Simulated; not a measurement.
## Molecular dynamics of Cl2H4SSi

input.yaml

```yaml
crystal:
  periodic: [false, false, false]
  atoms:
    - { symbol: Si, position_ang: [0.224468, 0.203461, 0.005457] }
    - { symbol: H, position_ang: [-0.134695, 0.01279, 1.629344] }
    - { symbol: Cl, position_ang: [2.00523, -0.342719, -0.890667] }
    - { symbol: Cl, position_ang: [-1.11771, 1.451858, -0.917573] }
    - { symbol: H, position_ang: [-0.462504, -1.083656, -0.141404] }
    - { symbol: S, position_ang: [1.245941, 2.1216, 1.158046] }
    - { symbol: H, position_ang: [2.410797, 1.585044, 1.50461] }
    - { symbol: H, position_ang: [0.328874, 0.847223, 1.770787] }
basis:
  gaussian: { orbitals: "6-31G*" }
hamiltonian:
  xc: hf
md:
  timestep: 0.5
  n_steps: 200
  ensemble: nve
  temperature: 100.0
  initial_velocities: maxwell_boltzmann
  seed: 6460
```

Launched with:

```bash
$ dft run input.yaml --threads 1 --pin off --max-ram 2048MiB --backend cpu --events-out ev --progress --plain --runs-dir out
```

It starts at the highest image of a converged band. Of that band: Neighbouring images differ by up to 3.4 eV, so the band resolves the path poorly. A vibrational analysis at the climbing image gives one clearly imaginary mode, 1996i cm⁻¹: a first-order saddle point.

Output, in part (one step line in 4, the closing report, with atoms numbered from 0):

```
md step     0: t =     0.00 fs  T =   100.0 K  F+E_penalty+E_count = -43746.98648392 eV  E_kin = 0.077556 eV  conserved = -43746.90892792 eV  (35 SCF iters)
md step     4: t =     2.00 fs  T =    90.2 K  F+E_penalty+E_count = -43746.97880617 eV  E_kin = 0.069939 eV  conserved = -43746.90886709 eV  (28 SCF iters)
md step     8: t =     4.00 fs  T =    76.7 K  F+E_penalty+E_count = -43746.96825500 eV  E_kin = 0.059473 eV  conserved = -43746.90878224 eV  (27 SCF iters)
md step    12: t =     6.00 fs  T =    87.0 K  F+E_penalty+E_count = -43746.97614301 eV  E_kin = 0.067473 eV  conserved = -43746.90867004 eV  (28 SCF iters)
md step    16: t =     8.00 fs  T =   171.3 K  F+E_penalty+E_count = -43747.04093634 eV  E_kin = 0.132846 eV  conserved = -43746.90809084 eV  (27 SCF iters)
md step    20: t =    10.00 fs  T =   533.5 K  F+E_penalty+E_count = -43747.32104282 eV  E_kin = 0.413746 eV  conserved = -43746.90729691 eV  (33 SCF iters)
md step    24: t =    12.00 fs  T =  1257.1 K  F+E_penalty+E_count = -43747.88999789 eV  E_kin = 0.974974 eV  conserved = -43746.91502400 eV  (32 SCF iters)
md step    28: t =    14.00 fs  T =  1204.3 K  F+E_penalty+E_count = -43747.83762367 eV  E_kin = 0.933968 eV  conserved = -43746.90365552 eV  (32 SCF iters)
md step    32: t =    16.00 fs  T =  2214.2 K  F+E_penalty+E_count = -43748.63486379 eV  E_kin = 1.717269 eV  conserved = -43746.91759516 eV  (32 SCF iters)
md step    36: t =    18.00 fs  T =  2303.7 K  F+E_penalty+E_count = -43748.69861460 eV  E_kin = 1.786695 eV  conserved = -43746.91191960 eV  (32 SCF iters)
md step    40: t =    20.00 fs  T =  1890.5 K  F+E_penalty+E_count = -43748.37477593 eV  E_kin = 1.466169 eV  conserved = -43746.90860684 eV  (33 SCF iters)
md step    44: t =    22.00 fs  T =  2029.1 K  F+E_penalty+E_count = -43748.48150793 eV  E_kin = 1.573676 eV  conserved = -43746.90783163 eV  (32 SCF iters)
md step    48: t =    24.00 fs  T =  2902.4 K  F+E_penalty+E_count = -43749.16282163 eV  E_kin = 2.250996 eV  conserved = -43746.91182517 eV  (32 SCF iters)
md step    52: t =    26.00 fs  T =  3259.6 K  F+E_penalty+E_count = -43749.44324768 eV  E_kin = 2.528030 eV  conserved = -43746.91521742 eV  (32 SCF iters)
md step    56: t =    28.00 fs  T =  3058.9 K  F+E_penalty+E_count = -43749.28048412 eV  E_kin = 2.372333 eV  conserved = -43746.90815118 eV  (32 SCF iters)
md step    60: t =    30.00 fs  T =  3352.5 K  F+E_penalty+E_count = -43749.51325871 eV  E_kin = 2.600051 eV  conserved = -43746.91320721 eV  (32 SCF iters)
md step    64: t =    32.00 fs  T =  2972.5 K  F+E_penalty+E_count = -43749.21494697 eV  E_kin = 2.305363 eV  conserved = -43746.90958386 eV  (33 SCF iters)
md step    68: t =    34.00 fs  T =  2828.5 K  F+E_penalty+E_count = -43749.10168156 eV  E_kin = 2.193640 eV  conserved = -43746.90804156 eV  (33 SCF iters)
md step    72: t =    36.00 fs  T =  3350.5 K  F+E_penalty+E_count = -43749.50788168 eV  E_kin = 2.598528 eV  conserved = -43746.90935322 eV  (33 SCF iters)
md step    76: t =    38.00 fs  T =  3976.2 K  F+E_penalty+E_count = -43750.00051473 eV  E_kin = 3.083780 eV  conserved = -43746.91673466 eV  (32 SCF iters)
md step    80: t =    40.00 fs  T =  3607.8 K  F+E_penalty+E_count = -43749.70207703 eV  E_kin = 2.798098 eV  conserved = -43746.90397941 eV  (32 SCF iters)
md step    84: t =    42.00 fs  T =  3999.9 K  F+E_penalty+E_count = -43750.01841741 eV  E_kin = 3.102159 eV  conserved = -43746.91625844 eV  (32 SCF iters)
md step    88: t =    44.00 fs  T =  3464.9 K  F+E_penalty+E_count = -43749.59679632 eV  E_kin = 2.687250 eV  conserved = -43746.90954618 eV  (33 SCF iters)
md step    92: t =    46.00 fs  T =  3011.1 K  F+E_penalty+E_count = -43749.24412523 eV  E_kin = 2.335326 eV  conserved = -43746.90879917 eV  (34 SCF iters)
md step    96: t =    48.00 fs  T =  3071.9 K  F+E_penalty+E_count = -43749.29078823 eV  E_kin = 2.382448 eV  conserved = -43746.90833993 eV  (33 SCF iters)
md step   100: t =    50.00 fs  T =  3601.3 K  F+E_penalty+E_count = -43749.70679640 eV  E_kin = 2.793038 eV  conserved = -43746.91375832 eV  (32 SCF iters)
md step   104: t =    52.00 fs  T =  3371.5 K  F+E_penalty+E_count = -43749.52230808 eV  E_kin = 2.614829 eV  conserved = -43746.90747860 eV  (32 SCF iters)
md step   108: t =    54.00 fs  T =  3718.5 K  F+E_penalty+E_count = -43749.79946794 eV  E_kin = 2.883885 eV  conserved = -43746.91558335 eV  (32 SCF iters)
md step   112: t =    56.00 fs  T =  3575.7 K  F+E_penalty+E_count = -43749.68378196 eV  E_kin = 2.773181 eV  conserved = -43746.91060099 eV  (33 SCF iters)
md step   116: t =    58.00 fs  T =  3207.9 K  F+E_penalty+E_count = -43749.39653870 eV  E_kin = 2.487935 eV  conserved = -43746.90860417 eV  (32 SCF iters)
md step   120: t =    60.00 fs  T =  3438.8 K  F+E_penalty+E_count = -43749.57613892 eV  E_kin = 2.666993 eV  conserved = -43746.90914612 eV  (32 SCF iters)
md step   124: t =    62.00 fs  T =  4066.2 K  F+E_penalty+E_count = -43750.06501720 eV  E_kin = 3.153583 eV  conserved = -43746.91143391 eV  (31 SCF iters)
md step   128: t =    64.00 fs  T =  4277.6 K  F+E_penalty+E_count = -43750.23217567 eV  E_kin = 3.317542 eV  conserved = -43746.91463416 eV  (32 SCF iters)
md step   132: t =    66.00 fs  T =  4202.6 K  F+E_penalty+E_count = -43750.16678442 eV  E_kin = 3.259389 eV  conserved = -43746.90739576 eV  (32 SCF iters)
md step   136: t =    68.00 fs  T =  4611.1 K  F+E_penalty+E_count = -43750.49246944 eV  E_kin = 3.576216 eV  conserved = -43746.91625366 eV  (32 SCF iters)
md step   140: t =    70.00 fs  T =  3694.0 K  F+E_penalty+E_count = -43749.77293727 eV  E_kin = 2.864950 eV  conserved = -43746.90798755 eV  (34 SCF iters)
md step   144: t =    72.00 fs  T =  3316.7 K  F+E_penalty+E_count = -43749.48007037 eV  E_kin = 2.572296 eV  conserved = -43746.90777443 eV  (35 SCF iters)
md step   148: t =    74.00 fs  T =  3734.5 K  F+E_penalty+E_count = -43749.80756920 eV  E_kin = 2.896344 eV  conserved = -43746.91122529 eV  (35 SCF iters)
md step   152: t =    76.00 fs  T =  3766.9 K  F+E_penalty+E_count = -43749.83813697 eV  E_kin = 2.921451 eV  conserved = -43746.91668604 eV  (34 SCF iters)
md step   156: t =    78.00 fs  T =  3160.9 K  F+E_penalty+E_count = -43749.35448712 eV  E_kin = 2.451451 eV  conserved = -43746.90303634 eV  (34 SCF iters)
md step   160: t =    80.00 fs  T =  3785.4 K  F+E_penalty+E_count = -43749.85225533 eV  E_kin = 2.935792 eV  conserved = -43746.91646311 eV  (35 SCF iters)
md step   164: t =    82.00 fs  T =  3217.6 K  F+E_penalty+E_count = -43749.40489985 eV  E_kin = 2.495416 eV  conserved = -43746.90948383 eV  (32 SCF iters)
md step   168: t =    84.00 fs  T =  2875.8 K  F+E_penalty+E_count = -43749.13686352 eV  E_kin = 2.230363 eV  conserved = -43746.90650030 eV  (27 SCF iters)
md step   172: t =    86.00 fs  T =  3610.8 K  F+E_penalty+E_count = -43749.71081304 eV  E_kin = 2.800381 eV  conserved = -43746.91043205 eV  (33 SCF iters)
md step   176: t =    88.00 fs  T =  4284.6 K  F+E_penalty+E_count = -43750.24048795 eV  E_kin = 3.322986 eV  conserved = -43746.91750215 eV  (34 SCF iters)
md step   180: t =    90.00 fs  T =  3652.1 K  F+E_penalty+E_count = -43749.73516009 eV  E_kin = 2.832438 eV  conserved = -43746.90272254 eV  (34 SCF iters)
md step   184: t =    92.00 fs  T =  4157.2 K  F+E_penalty+E_count = -43750.14066284 eV  E_kin = 3.224161 eV  conserved = -43746.91650151 eV  (35 SCF iters)
md step   188: t =    94.00 fs  T =  3837.4 K  F+E_penalty+E_count = -43749.88707420 eV  E_kin = 2.976104 eV  conserved = -43746.91096979 eV  (32 SCF iters)
md step   192: t =    96.00 fs  T =  3168.5 K  F+E_penalty+E_count = -43749.36604567 eV  E_kin = 2.457400 eV  conserved = -43746.90864599 eV  (34 SCF iters)
md step   196: t =    98.00 fs  T =  3090.8 K  F+E_penalty+E_count = -43749.30444725 eV  E_kin = 2.397087 eV  conserved = -43746.90736007 eV  (34 SCF iters)
md step   200: t =   100.00 fs  T =  3715.7 K  F+E_penalty+E_count = -43749.79713245 eV  E_kin = 2.881768 eV  conserved = -43746.91536494 eV  (34 SCF iters)
Total energy: -43749.79713245 eV, -1607.7753899399 hartree
Atom 0 at    -0.342997    -0.838675    -1.168455 Å, force     1.940694     2.915800     1.858402 eV/Å
Atom 1 at    -0.829947    -1.474515    -0.004068 Å, force    -0.444987    -0.987571     0.653912 eV/Å
Atom 2 at     1.679129    -0.276046    -0.695759 Å, force    -0.758555    -1.358892    -0.870232 eV/Å
Atom 3 at    -1.007263     1.151407    -0.765853 Å, force    -0.756237    -1.035971    -1.129053 eV/Å
Atom 4 at    -0.561306    -1.626700    -2.364101 Å, force     0.002176     0.433914    -0.537611 eV/Å
Atom 5 at     1.962960     3.241633     1.854360 Å, force    -1.083737    -0.285540     1.021574 eV/Å
Atom 6 at     3.035122     3.156391     2.619974 Å, force     0.168558     0.000021     0.121511 eV/Å
Atom 7 at     1.088431     2.940748     2.882112 Å, force     0.932089     0.318238    -1.118503 eV/Å
Dipole moment:    -0.294109    -0.658946    -0.046736 e Å
```

The run went to its last step. The conserved energy stayed within 1.2 meV per atom of its start (net change -0.8 meV per atom), so the integration is sound. The kinetic energy rose, since the run started high on the potential surface and went downhill. It ends in pieces (Cl2H2Si + H2S), so much of that is their flight and rotation, not heat. A run of 0.1 ps of so small a system gives no equilibrium averages. The orbitals stay closed-shell, which can raise the energy where a bond breaks towards radicals; this wasn't checked here.

Between its relaxed ends the band would form Si1–S6, H2–H8 and break Si1–H2, S6–H8. These pairs go: Si1–S6 2.46 → 5.58 Å, H2–H8 0.96 → 5.61 Å, Si1–H2 1.67 → 1.41 Å, S6–H8 1.69 → 1.38 Å. In the last frame they stand as before the step (other bonds may differ from the relaxed reactants and products). It ends as Cl2H2Si + H2S. Pairs count as bonded within 1.25 times the sum of covalent radii (0.12 Å more for H–H).

Last frame:

```xyz
8
Properties=species:S:1:pos:R:3
Si -0.343 -0.839 -1.169
H -0.830 -1.474 -0.004
Cl 1.679 -0.276 -0.696
Cl -1.007 1.151 -0.766
H -0.561 -1.627 -2.364
S 1.963 3.242 1.854
H 3.035 3.156 2.620
H 1.088 2.941 2.882
```

Run time: 4.3 min on 1 thread of Intel(R) Xeon(R) 6975P-C (Granite Rapids), on a shared host, peak memory 0.19 GiB.
